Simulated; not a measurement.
The caesium ion Cs20+, configuration [Ar] 3d10 4s2 4p5. Calculated with a radial shooting solver on a logarithmic mesh with Libxc functionals: Dirac Kohn-Sham, PW91, spin-unpolarised, spherical densities, point nucleus; open shells fill j = l - 1/2 first.

Normalised radial functions P(r) = r R(r) (large component), r in bohr:

| r | 3d5/2 | 4s1/2 | 4p1/2 |
|---|---|---|---|
| 0.0009127 | 0.0000 | 0.0737 | 0.0040 |
| 0.00117 | 0.0000 | 0.0910 | 0.0054 |
| 0.001487 | 0.0000 | 0.1113 | 0.0073 |
| 0.001905 | 0.0000 | 0.1362 | 0.0101 |
| 0.002442 | 0.0001 | 0.1655 | 0.0141 |
| 0.003104 | 0.0002 | 0.1979 | 0.0197 |
| 0.003977 | 0.0004 | 0.2352 | 0.0281 |
| 0.005097 | 0.0007 | 0.2749 | 0.0403 |
| 0.006531 | 0.0015 | 0.3142 | 0.0580 |
| 0.008303 | 0.0029 | 0.3471 | 0.0826 |
| 0.01064 | 0.0058 | 0.3686 | 0.1184 |
| 0.01363 | 0.0116 | 0.3669 | 0.1680 |
| 0.01733 | 0.0221 | 0.3307 | 0.2317 |
| 0.02221 | 0.0425 | 0.2443 | 0.3146 |
| 0.02846 | 0.0798 | 0.0983 | 0.4107 |
| 0.03618 | 0.1430 | -0.0967 | 0.5043 |
| 0.04637 | 0.2521 | -0.3274 | 0.5755 |
| 0.05942 | 0.4257 | -0.5269 | 0.5791 |
| 0.07614 | 0.6810 | -0.6016 | 0.4634 |
| 0.0968 | 1.0074 | -0.4642 | 0.2027 |
| 0.124 | 1.3946 | -0.0741 | -0.2029 |
| 0.159 | 1.7513 | 0.4585 | -0.6319 |
| 0.2021 | 1.9527 | 0.8486 | -0.8669 |
| 0.259 | 1.9014 | 0.8016 | -0.7050 |
| 0.3318 | 1.5615 | 0.1717 | -0.0746 |
| 0.4218 | 1.0601 | -0.7315 | 0.7516 |
| 0.5406 | 0.5538 | -1.4114 | 1.3736 |
| 0.6927 | 0.2108 | -1.4252 | 1.4079 |
| 0.8877 | 0.0535 | -0.9062 | 0.9372 |
| 1.128 | 0.0087 | -0.3738 | 0.4143 |
| 1.446 | 0.0007 | -0.0882 | 0.1077 |
| 1.853 | 0.0000 | -0.0105 | 0.0146 |

3d5/2: eigenvalue -1232.4 eV, 0 radial nodes, <r> = 0.271 bohr, 90 % of the charge inside 0.422 bohr. 4s1/2: eigenvalue -686.88 eV, 3 radial nodes at r = 0.0323, 0.129, 0.348 bohr, <r> = 0.637 bohr, 90 % of the charge inside 0.903 bohr. 4p1/2: eigenvalue -633.90 eV, 2 radial nodes at r = 0.110, 0.339 bohr, <r> = 0.646 bohr, 90 % of the charge inside 0.925 bohr.

The run behind this needed 0.08 s of wall time on one thread (processor not recorded).
